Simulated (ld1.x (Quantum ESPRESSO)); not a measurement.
**Pseudopotential generation for Zn: PAW, PBE, scalar-relativistic.**

```
Element                 : zinc (Zn)
Generator               : ld1.x (Quantum ESPRESSO) 7.5
Type                    : PAW
Functional              : PBE
Relativity              : scalar-relativistic
Frozen core             : [Ne]
Valence charge          : 20
Reference configuration : 3s2 3p6 3d10 4s0 4p0 (charge +2)
Partial waves           : 3s (bound): rcut 0.90, rcutus 0.95 bohr; 4s (bound, empty): rcut 0.90, rcutus 0.95 bohr; 3p (bound): rcut 1.00, rcutus 1.10 bohr; 4p (bound, empty): rcut 1.00, rcutus 1.10 bohr; 3d (bound): rcut 0.65, rcutus 0.70 bohr; 3d channel at -1.5 Ry: rcut 0.65, rcutus 0.70 bohr
Local potential         : all-electron potential smoothed inside 0.75 bohr (lloc = -1)
Core correction         : Bessel-smoothed model core, default radius (core density twice the valence density)
Augmentation charge     : GAUSS, radius 0.60 bohr
```

All-electron outer shells of the reference configuration (PBE, scalar-relativistic, ld1.x):

| shell | level (eV) | outermost node (bohr) | outermost maximum (bohr) |
| --- | --- | --- | --- |
| 2p | -1024.59 | – | 0.15 |
| 3s | -150.11 | 0.28 | 0.59 |
| 3p | -104.31 | 0.25 | 0.59 |
| 3d | -30.86 | – | 0.57 |
| 4s | -23.03 | 0.84 | 1.89 |
| 4p | -15.66 | 0.91 | 2.31 |

Task: Is the overlap operator S = 1 + Σ q|β⟩⟨β| positive definite (Bessel basis up to 400 Ry)?

Result: No: its lowest eigenvalue is -0.317, in the p channel, so the generalised eigenproblem breaks down once the basis is large enough.

Task: Tests: 3s2 3p6 3d10 4s2 4p0; 3s2 3p6 3d10 4s1 4p0; 3s2 3p6 3d9 4s0 4p0; 3s2 3p6 3d10 4s1.5 4p0; 3s2 3p6 3d10 4s0 4p2; 3s2 3p5 3d10 4s2 4p0; 3s2 3p6 3d10 4s0 4p1. Which has the largest error in its energy relative to the reference configuration, and how large is it?

Result: 3s2 3p5 3d10 4s2 4p0, with -28 meV (all-electron minus pseudo) on +63.70 eV.

The ghost test of this file was not conclusive. Its overlap operator is not positive definite in a basis up to 400 Ry (lowest eigenvalue p -0.32), so the file is unfit for use: the generalised eigenproblem breaks down once the basis is large enough, and its test numbers describe a broken file.

The run behind this took 3.1 s on one thread (processor not recorded).
